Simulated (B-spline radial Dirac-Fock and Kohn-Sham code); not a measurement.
Scattering functions of Sg³⁶⁺

System: the Sg³⁶⁺ ion in the configuration [Xe] 4f14 5d2 (predicted ground configuration).

Method: Dirac-Fock densities. Computed with a radial finite-basis atomic code. f₀ is the Fourier transform of the spherical electron density, S the Waller-Hartree incoherent function, and s = sin θ/λ. The electron scattering factor follows from the Mott-Bethe formula f_e = 0.023934 Å⁻¹·(Z − f₀)/s².

| s (Å⁻¹) | f₀ | S | f_e (Å) |
| --- | --- | --- | --- |
| 0 | 70.000 | 0.000 | – |
| 0.05 | 69.886 | 0.096 | 345.739 |
| 0.06 | 69.836 | 0.137 | 240.429 |
| 0.07 | 69.777 | 0.187 | 176.930 |
| 0.09 | 69.632 | 0.308 | 107.459 |
| 0.11 | 69.452 | 0.457 | 72.292 |
| 0.14 | 69.117 | 0.734 | 45.039 |
| 0.17 | 68.705 | 1.070 | 30.886 |
| 0.21 | 68.042 | 1.603 | 20.600 |
| 0.27 | 66.820 | 2.562 | 12.863 |
| 0.33 | 65.351 | 3.676 | 8.934 |
| 0.41 | 63.069 | 5.331 | 6.113 |
| 0.52 | 59.482 | 7.780 | 4.117 |
| 0.64 | 55.230 | 10.513 | 2.967 |
| 0.8 | 49.470 | 14.091 | 2.114 |
| 1 | 42.763 | 18.337 | 1.514 |
| 1.25 | 35.721 | 23.113 | 1.077 |
| 1.56 | 29.012 | 28.012 | 0.757 |
| 1.95 | 22.892 | 33.025 | 0.523 |
| 2.43 | 17.875 | 38.359 | 0.357 |
| 3.04 | 14.291 | 44.245 | 0.238 |
| 3.79 | 11.775 | 49.891 | 0.157 |
| 4.73 | 9.194 | 54.594 | 0.104 |

f₀ starts at the number of electrons, 70, and has fallen to half at s ≈ 1.28 Å⁻¹. The sum of ⟨r²⟩ over the electrons is 6.188 bohr². For an ion f_e diverges as s goes to zero, because of the net charge.
